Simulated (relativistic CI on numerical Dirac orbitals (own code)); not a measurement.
## Pa VII: sensitivity of the levels to the model

Base calculation: Dirac-Coulomb-Breit CI, KLI orbitals optimised for each configuration, model QED (radiative potential, 1s self-energy scaled to tabulated hydrogen-like ionisation energies), unscaled Slater integrals.

Configuration list (outside the closed core [Xe] 4f14 5d10): 6s²6p⁵, 6s6p⁶, 6s²6p⁴6d, 6s²6p⁴5f, 6s²6p⁴6f, 6s6p⁵6d, 6s²6p³5f6d, 6s²6p⁴7s, 6s²6p⁴6g, 6s²6p⁴7p, 6s6p⁵5f, 6s6p⁴5f², 6s6p⁵6f. Double excitations out of closed p, d and f shells are left out; levels of such configurations are missing from the list, as are those of other unlisted configurations, and high levels can miss mixing partners.

Variants: (1) valence Slater integrals scaled by 0.9; (2) non-relativistic limit. Shifts of the energy above 6s²6p⁵ ²P°3/2, in cm⁻¹, for the lowest level and the first level of each name with at least 55 % of one term (blank where a level changes its place among those of its configuration and J or its character, or is not in the variant):

```
           Level      Base     Δ(1)       Δ(2)
   6s²6p⁵ ²P°3/2       0.0      0.0        0.0
   6s²6p⁵ ²P°1/2   79588.6   +755.0   -79588.5
 6s²6p⁴5f ⁴F°7/2  112024.2   +681.5   -61059.0
 6s²6p⁴5f ²G°9/2  121087.0   -374.8           
 6s²6p⁴5f ⁴D°1/2  121763.4   -870.5   -50416.2
6s²6p⁴5f ⁴G°11/2  122282.7   -234.5   -55563.1
 6s²6p⁴5f ⁴F°3/2  184596.1  +1065.9           
  6s²6p⁴6d ⁴F9/2  201096.3  +1311.4   -23709.0
  6s²6p⁴6d ²F7/2  201263.7  +1010.5           
 6s²6p⁴5f ²H°9/2  201329.5   -579.8  -127226.4
 6s²6p⁴5f ²P°1/2  204914.4  -1111.7  -130053.6
 6s²6p⁴5f ²D°5/2  204964.4   -386.3  -132996.3
6s²6p⁴5f ²H°11/2  206879.8   -608.6  -132776.7
  6s²6p⁴7s ⁴P5/2  260199.0    -83.8           
  6s²6p⁴6d ⁴D1/2  262944.4  +2745.3           
  6s²6p⁴6d ²G9/2  287942.3  +1359.7
```

At this charge configurations can still be misplaced by up to about 7 % of their energy. Levels and lines within the n = 5 or 6 shells can be off by up to 10 % or somewhat more, and those that change n by about 2 %, since core polarisation is missing. Levels that differ in their count of f electrons can be misplaced by several ten thousand cm⁻¹, since the correlation energy of f electrons is missing or only estimated; rates across such gaps can be off by orders of magnitude.

Ionisation energy from the two ground configurations alone: base 84.7 eV; valence Slater integrals scaled by 0.9 84.74 eV. The NIST ASD value (theoretical) is 85.1 eV.

LS names give the leading component of a level, which can be under half, so a name can repeat, a term be missing and a line seem to break the LS rules.

Timing: 3 timed runs behind this took 1.9 to 2.7 s of wall time each, on one thread of Arm Neoverse N1. The hosts were shared, so the times are rough.
